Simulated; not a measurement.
Results at the PBE0-D4/def2-TZVP geometry: LUMO energy (PBE/def2-TZVPP) -0.16 eV; size of the dipole moment (PBE/def2-TZVPP) 2.02 D; HOMO energy (PBE0/def2-TZVPP) -7.88 eV.

Each molecule was computed in one conformer, which needn't be the lowest.

Which molecule gave them?
A. `C[SiH2]S[SiH2]F`
B. `N[Si@H](F)C[Si@@H](N)F`
C. `C[SiH](N)[GeH2][NH2]`
D. `CO[SiH2]N[SiH2]F`

B. The others give `C[SiH2]S[SiH2]F`: -0.86, 0.97, -7.75; `CO[SiH2]N[SiH2]F`: -0.47, 2.15, -8.19; `C[SiH](N)[GeH2][NH2]`: -0.83, 1.05, -7.06.

Wall-clock time of a run on species here: PBE0-D4/def2-TZVP vibrational analysis, 2.8 min. It ran on 4 threads (processor not recorded). Development build of the program.
